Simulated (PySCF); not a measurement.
Someone meant to run PySCF with M062X/6-31G* on H3Si, charge +1, singlet, at a GFN2-xTB geometry (a state made from the parent by changing its charge).

Input for PySCF:
```python
from pyscf import gto, scf, dft

mol = gto.M(
    atom='''
Si
H  1 1.464874
H  1 1.464874 2 2.094395
H  1 1.464874 3 120.000000 2 -180.000000
''',
    basis='6-31g*',
    charge=1,
    verbose=5,
)

mf = dft.RKS(mol)
mf.xc = 'm062x'
mf.kernel()
mf.analyze()
```

The log (banner, timings and long lists left out):

```
PySCF version 2.14.0

[INPUT] verbose = 5
[INPUT] max_memory = 4000
[INPUT] num. atoms = 4
[INPUT] num. electrons = 16
[INPUT] charge = 1
[INPUT] spin (= nelec alpha-beta = 2S) = 0
[INPUT] symmetry False subgroup None
[INPUT] Mole.unit = angstrom
[INPUT] Symbol           X                Y                Z      unit          X                Y                Z       unit  Magmom
[...]
[INPUT] ---------------- BASIS SET ----------------
[INPUT] l, kappa, [nprim/nctr], expnt,             c_1 c_2 ...
[INPUT] H
[...]
                                2.8253937         0.23472695
                                0.6401217         0.81375733
[...]
[INPUT] Si
[...]
                                2425.58           0.0149288
                                553.867           0.0728478
                                156.34            0.24613
                                50.0683           0.485914
                                17.0178           0.325002
[...]
                                69.8731           -0.0357146
                                22.3363           -0.114985
                                8.15039           0.0935634
                                3.13458           0.603017
                                1.22543           0.418959
[...]
                                0.572922          0.00431572
                                0.222192          1.09818
[...]
                                69.8731           0.0326679
                                22.3363           0.134721
                                8.15039           0.328678
                                3.13458           0.44964
                                1.22543           0.261372
[...]
                                0.572922          0.253539
                                0.222192          0.800669
[...]
nuclear repulsion = 25.4702474377239
number of shells = 14
number of NR pGTOs = 63
number of NR cGTOs = 24
basis = 6-31g*
ecp = {}

******** <class 'pyscf.dft.rks.RKS'> ********
method = RKS
initial guess = minao
damping factor = 0
level_shift factor = 0
DIIS = <class 'pyscf.scf.diis.CDIIS'>
diis_start_cycle = 1
diis_space = 8
diis_damp = 0
SCF conv_tol = 1e-09
SCF conv_tol_grad = None
SCF max_cycles = 50
direct_scf = True
direct_scf_tol = 1e-13
XC library pyscf.dft.libxc version 7.1.2
    S. Lehtola, C. Steigemann, M. J. T. Oliveira, and M. A. L. Marques,  SoftwareX 7, 1–5 (2018)
XC functionals = m062x
    Y. Zhao and D. G. Truhlar,  Theor. Chem. Acc. 120, 215 (2008)
[...]
converged SCF energy = -282.465363633087
Total Energy =                        -282.465363633087406
[...]
0 Si 3dxy       -0.00000  -0.00000   0.99426   0.08161  -0.00000
0 Si 3dyz       -0.00000  -0.00000  -0.08533   0.99495  -0.00000
0 Si 3dz^2      -0.15974  -0.05828  -0.00000  -0.00000  -0.64489
0 Si 3dxz       -0.13434  -0.01324  -0.00000  -0.00000  -0.36172
0 Si 3dx2-y2    -0.11059   0.03640  -0.00000  -0.00000  -0.56562
1 H 1s           0.37412  -0.14626   0.00000   0.00000  -0.09383
1 H 2s           0.37513  -0.60443  -0.00000   0.00000  -0.22585
2 H 1s          -0.31990  -0.14340  -0.00000  -0.00000   0.08957
2 H 2s          -0.29348  -0.60438   0.00000  -0.00000   0.20839
3 H 1s          -0.23984  -0.02302  -0.00000  -0.00000   0.06853
3 H 2s          -0.13462  -0.05247  -0.00000  -0.00000   0.04638
               #21       #22       #23       #24
0 Si 1s          0.00001  -0.00007  -0.00018  -0.00001
0 Si 2s         -0.00023   0.00048  -0.00058  -0.00005
0 Si 3s          0.01947  -0.02220  -0.11227   0.00274
0 Si 4s         -0.15630  -0.06441   0.02467   0.04338
0 Si 2px        -0.00094   0.00254  -0.00116  -0.00017
0 Si 2py        -0.00000   0.00000   0.00000   0.00000
0 Si 2pz        -0.00081  -0.00108  -0.00012  -0.00007
0 Si 3px        -0.06297  -0.04290   0.11464  -0.00421
0 Si 3py        -0.00000  -0.00000  -0.00000   0.00000
0 Si 3pz         0.04859  -0.02959  -0.17142   0.02345
0 Si 4px         0.11369  -0.11180  -0.03937  -0.02367
0 Si 4py         0.00000   0.00000   0.00000  -0.00000
0 Si 4pz        -0.11006   0.06508   0.08475   0.08792
0 Si 3dxy        0.00000   0.00000   0.00000  -0.00000
0 Si 3dyz        0.00000   0.00000   0.00000  -0.00000
0 Si 3dz^2      -0.21330   0.61057  -0.28099   0.02461
0 Si 3dxz        0.73515   0.00496   0.43570   0.20938
0 Si 3dx2-y2    -0.25594  -0.74944  -0.06307   0.00184
1 H 1s           0.03104   0.01606  -0.05759   0.50679
1 H 2s           0.10058  -0.04056   0.13177  -0.46129
2 H 1s          -0.02106  -0.01007   0.04120  -0.50320
2 H 2s          -0.14145  -0.13863  -0.09234   0.46278
3 H 1s           0.00751  -0.00934   0.24318  -0.00815
3 H 2s           0.51068  -0.14180  -0.75679  -0.08797
 ** Mulliken pop on meta-lowdin orthogonal AOs  **
 ** Mulliken pop  **
[...]
 ** Mulliken atomic charges  **
charge of    0Si =      0.86385
charge of    1H =      0.07669
charge of    2H =      0.05286
charge of    3H =      0.00660

WARN: System has nonzero charge 1; the dipole moment is origin-dependent.
Location of origin: [0. 0. 0.]

Dipole moment(X, Y, Z, Debye):  2.15665,  0.00000,  1.70893
```

**Question.** Find the mistake and give the fix.

**Answer.** The angle in row 3 of the Z-matrix is in radians. The run ends without an error, but with the wrong result: -282.46536 Eh against -290.87549 Eh for the correct input (8.41 Eh). Signs: nuclear repulsion 25.47 Eh in place of 15.80 Eh. Mend: give it in degrees.
```diff
 H  1 1.464874
-H  1 1.464874 2 2.094395
+H  1 1.464874 2 120.000000
 H  1 1.464874 3 120.000000 2 -180.000000
```
